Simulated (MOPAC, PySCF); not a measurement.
Ligand exchange on a metal centre used in film growth or etching (Zr Cl-OCH3). All species are isolated molecules in the gas phase. One relaxed conformer stands for each flexible species; it need not be the lowest.

Quantity: redistribution energy (mixed species minus the weighted end members), in kcal/mol. Semi-empirical values (MOPAC) are differences of heats of formation.

Level 1: B3LYP-D3(BJ)/def2-TZVP // r2SCAN-D4/def2-SVP (PySCF)
Level 2: PBE-D3(BJ)/def2-TZVP // r2SCAN-D4/def2-SVP (PySCF)
Level 3: B3LYP/6-31G* (LANL2DZ on Zr) // r2SCAN-D4/def2-SVP (PySCF)
Level 4: PM7 // r2SCAN-D4/def2-SVP (MOPAC)

| species | level 1 | level 2 | level 3 | level 4 |
|---|---|---|---|---|
| 1 of 4 Cl replaced by OCH3: [Zr(Cl)3(OCH3)] | -5.41 | -5.25 | -6.43 | -6.85 |
| 2 of 4 Cl replaced by OCH3: [Zr(Cl)2(OCH3)2] | -7.10 | -6.88 | -8.69 | -8.71 |
